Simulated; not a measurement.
The numbers below are computed, except where a source is named.
Te+, configuration [Kr] 4d10 5s2 5p3.

Code: a radial shooting solver on a logarithmic mesh with Libxc functionals. Model: scalar-relativistic Kohn-Sham, LDA (Slater exchange, Perdew-Zunger correlation), spin-polarised, spherical densities, point nucleus; open shells are filled with parallel spins first (spin-orbit coupling, left out, can overturn this in heavy ions).

Energy parts (hartree):
total: -6788.53263
kinetic: 7111.06095
electron-nucleus: -16411.01192
Hartree: 2681.04384
exchange-correlation: -169.62550

Orbitals (lengths in bohr, moments of r in powers of bohr; r(max) is where P^2 peaks; r(90%) holds 90 % of the orbital's charge):
orbital,occ.,eigenvalue (hartree),r(max),<r^2>,r(90%)
1s up,1,-1161.371,0.01795,0.001050,0.0500
1s down,1,-1161.367,0.01795,0.001050,0.0500
2s up,1,-178.4108,0.1015,0.01697,0.185
2s down,1,-178.4090,0.1015,0.01697,0.185
2p up,3,-160.2844,0.08124,0.01341,0.171
2p down,3,-160.2816,0.08124,0.01341,0.171
3s up,1,-35.75004,0.2930,0.1190,0.474
3s down,1,-35.74687,0.2930,0.1190,0.474
3p up,3,-29.85729,0.2865,0.1192,0.481
3p down,3,-29.85384,0.2865,0.1192,0.481
3d up,5,-20.92091,0.2376,0.1045,0.467
3d down,5,-20.91767,0.2376,0.1045,0.467
4s up,1,-6.35767,0.7005,0.6615,1.11
4s down,1,-6.35078,0.7006,0.6609,1.10
4p up,3,-4.52784,0.7375,0.7705,1.21
4p down,3,-4.52009,0.7375,0.7686,1.20
4d up,5,-1.86525,0.8109,1.117,1.50
4d down,5,-1.85185,0.8104,1.102,1.48
5s up,1,-0.89613,1.776,4.637,2.95
5s down,1,-0.83106,1.758,4.618,2.95
5p up,3,-0.53516,2.098,6.868,3.63
5p down,0,-0.46829,2.090,7.137,3.73

The highest occupied level is 5p up at -14.562 eV. For comparison, the ionisation energy in NIST's Atomic Spectra Database is 18.6 eV (measured). In exact Kohn-Sham theory the highest level is minus the ionisation energy, but local and semilocal functionals leave it too shallow, through self-interaction and a potential that decays too fast; potentials with the right tail come closer. The density falls to 0.001 e/bohr^3 at r = 4.22 bohr. Summed over all electrons, <r^2> = 49.01 bohr^2, which gives a Langevin (diamagnetic) susceptibility term of -38.8 x 10^-6 cm^3/mol.

Time and hardware: the run behind this took 0.29 s on one thread (processor not recorded).
